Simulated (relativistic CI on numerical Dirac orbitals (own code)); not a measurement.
**Calculated levels, Bk37+**

Computed by Dirac-Coulomb-Breit CI, KLI orbitals optimised for each configuration, model QED, unscaled Slater integrals (own radial code, finite nucleus).

CI space (outside the closed core [Ar] 3d10 4s2): 4p6 4d10 4f14, 4p6 4d10 4f13 5s, 4p6 4d10 4f12 5s2, 4p6 4d10 4f13 5p, 4p6 4d10 4f12 5s 5p, 4p6 4d10 4f13 5d, 4p6 4d10 4f12 5p2, 4p6 4d10 4f12 5s 5d, 4p6 4d9 4f14 5s, 4p6 4d9 4f13 5s2, 4p6 4d10 4f12 5p 5d, 4p6 4d10 4f13 5f, 4p6 4d9 4f13 5s 5p, 4p6 4d9 4f14 5p, 4p6 4d10 4f13 6s, 4p6 4d10 4f12 5d2, 4p6 4d10 4f13 5g, 4p6 4d9 4f13 5p2, 4p6 4d10 4f13 6p, 4p6 4d9 4f13 5s 5d, 4p6 4d8 4f14 5s2, 4p5 4d10 4f13 5s2, 4p6 4d9 4f14 5d, 4p6 4d10 4f13 6d, 4p6 4d9 4f13 5p 5d, 4p6 4d10 4f13 6f, 4p5 4d10 4f14 5s, 4p6 4d8 4f14 5s 5p, 4p5 4d10 4f13 5s 5p, 4p6 4d10 4f13 7s, 4p6 4d9 4f14 5f, 4p6 4d10 4f13 7p, 4p6 4d9 4f13 5d2, 4p6 4d8 4f14 5p2, 4p6 4d8 4f14 5s 5d, 4p5 4d10 4f13 5p2. Levels of other configurations are missing.

```tsv
No.	Configuration	Term	J	E (eV)	%	Lifetime (s)	jj configuration (%)
1	4p6 4d10 4f14	1S	0	0.000	100		closed (100)
2	4p6 4d10 4f13 5s	3F°	4	220.516	100		4f7/2^7 5s (100)
3	4p6 4d10 4f13 5s	1F°	3	221.462	52		4f7/2^7 5s (100)
4	4p6 4d10 4f13 5s	3F°	2	236.512	100	3.23e-05	4f5/2^5 4f7/2^8 5s (100)
5	4p6 4d10 4f13 5s	3F°	3	237.329	52		4f5/2^5 4f7/2^8 5s (100)
6	4p6 4d10 4f13 5p	3D	3	300.133	57	1.93e-11	4f7/2^7 5p1/2 (100)
7	4p6 4d10 4f13 5p	3G	4	300.832	43	1.88e-11	4f7/2^7 5p1/2 (100)
8	4p6 4d10 4f13 5p	3G	3	316.276	75	1.90e-11	4f5/2^5 4f7/2^8 5p1/2 (100)
9	4p6 4d10 4f13 5p	3F	2	317.669	43	1.83e-11	4f5/2^5 4f7/2^8 5p1/2 (100)
10	4p6 4d10 4f13 5p	3G	5	407.363	100	1.43e-12	4f7/2^7 5p3/2 (100)
11	4p6 4d10 4f13 5p	1D	2	407.686	53	1.51e-12	4f7/2^7 5p3/2 (99)
12	4p6 4d10 4f13 5p	1F	3	409.282	43	1.43e-12	4f7/2^7 5p3/2 (100)
13	4p6 4d10 4f13 5p	3F	4	410.946	72	1.37e-12	4f7/2^7 5p3/2 (100)
14	4p6 4d10 4f13 5p	3D	1	421.667	100	1.52e-12	4f5/2^5 4f7/2^8 5p3/2 (100)
15	4p6 4d10 4f13 5p	3G	4	424.155	53	1.43e-12	4f5/2^5 4f7/2^8 5p3/2 (100)
16	4p6 4d10 4f13 5p	3F	2	425.378	55	1.41e-12	4f5/2^5 4f7/2^8 5p3/2 (99)
17	4p6 4d10 4f13 5p	3F	3	426.691	49	1.37e-12	4f5/2^5 4f7/2^8 5p3/2 (100)
18	4p6 4d10 4f12 5s2	3H	6	450.648	94		4f7/2^6 (97)
19	4p6 4d10 4f12 5s2	3F	4	452.303	60	5.46e-08	4f7/2^6 (99)
20	4p6 4d10 4f12 5s2	1D	2	458.405	52	5.19e-08	4f7/2^6 (96)
21	4p6 4d10 4f12 5s2	3H	5	465.991	99	1.62e-05	4f5/2^5 4f7/2^7 (99)
22	4p6 4d10 4f12 5s2	1G	4	468.001	36	1.14e-07	4f5/2^5 4f7/2^7 (99)
23	4p6 4d10 4f12 5s2	3P	0	468.276	64		4f7/2^6 (95)
24	4p6 4d10 4f12 5s2	3F	3	468.552	99	2.43e-07	4f5/2^5 4f7/2^7 (99)
25	4p6 4d10 4f12 5s2	3P	2	474.055	57	5.18e-07	4f5/2^5 4f7/2^7 (92)
26	4p6 4d10 4f12 5s2	1I	6	475.804	94		4f5/2^5 4f7/2^7 (97)
27	4p6 4d10 4f12 5s2	3P	1	477.862	99		4f5/2^5 4f7/2^7 (99)
28	4p6 4d10 4f12 5s2	3H	4	483.039	68	1.83e-07	4f5/2^4 4f7/2^8 (99)
29	4p6 4d10 4f12 5s2	1D	2	488.619	46	1.88e-07	4f5/2^4 4f7/2^8 (95)
30	4p6 4d10 4f12 5s2	1S	0	502.028	64		4f5/2^4 4f7/2^8 (95)
```

Energies count from the lowest computed level; ° marks odd parity; lifetimes are radiative, by E1, M1, E2, M2 decay to levels of this space only; some are left blank where a channel outside the calculation adds to the decay or the decay crosses a small, uncertain gap. Filled j subshells are mostly left out of the jj labels.

The mean weight of the leading LS term, summed over parents, in these 30 levels is 69 %, and that of the leading jj configuration (from the same eigenvectors) 99 %, so jj coupling describes them better and the LS labels are nominal.

At this charge energies of transitions that change n are usually good to better than 1 %, and those within a shell (Δn = 0) to a few per cent.

LS names give the leading component of a level, which can be under half, so a name can repeat, a term be missing and a line seem to break the LS rules.

Run time: the calculation behind this took 6.3 s (wall time) on one thread (processor not recorded).
